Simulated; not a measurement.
Species: At VI. Configuration: [Hg].

All-electron calculation, scalar-relativistic Kohn-Sham, BLYP, spin-polarised, spherical densities, point nucleus. Program: a radial shooting solver on a logarithmic mesh with Libxc functionals.

Energy parts (Ry):
total: -45727.7517
kinetic: 52282.5739
electron-nucleus: -114292.8178
Hartree: 17103.5962
exchange-correlation: -821.1039

Orbitals (lengths in bohr, moments of r in powers of bohr; <r^-3> diverges for s and p1/2; r(max) is where P^2 peaks; r(90%) holds 90 % of the orbital's charge):
orbital  occ.  eigenvalue (Ry)    r(max)  <r^-3>  r(90%)      <r^2>
1s          2        -7056.559  0.009291       -  0.0281  0.0003247
2s          2        -1282.606   0.05429       -   0.100   0.004905
2p          6        -1091.089   0.04555   34200  0.0961   0.004236
3s          2        -315.9915    0.1532       -   0.243    0.03148
3p          6        -261.6819    0.1542    8045   0.252    0.03293
3d         10        -208.9248    0.1257   952.7   0.237    0.02731
4s          2        -77.49946    0.3433       -   0.520     0.1488
4p          6        -59.71995    0.3636    2020   0.562     0.1713
4d         10        -39.95814    0.3684   213.7   0.603     0.1903
4f         14        -18.33715    0.3274   45.03   0.657     0.2069
5s          2        -17.72493    0.7352       -    1.12     0.6935
5p          6        -12.58530    0.8188   412.4    1.28     0.8956
5d         10         -6.86690    0.9616   31.84    1.63      1.388
6s          2         -5.07032     1.642       -    2.51      3.519

The highest occupied level is 6s at -68.985 eV. Summed over all electrons, <r^2> = 34.37 bohr^2, which gives a Langevin (diamagnetic) susceptibility term of -27.2 x 10^-6 cm^3/mol. The density falls to 0.001 e/bohr^3 at r = 3.13 bohr. For comparison, the ionisation energy in NIST's Atomic Spectra Database is 72 eV (theoretical). In exact Kohn-Sham theory the highest level is minus the ionisation energy, but local and semilocal functionals leave it too shallow, through self-interaction and a potential that decays too fast; potentials with the right tail come closer.

Beside tabulated values, note that scalar-relativistic runs lack spin-orbit coupling.

Time and hardware: the run behind this took 0.3 s of wall time on one thread (processor not recorded).
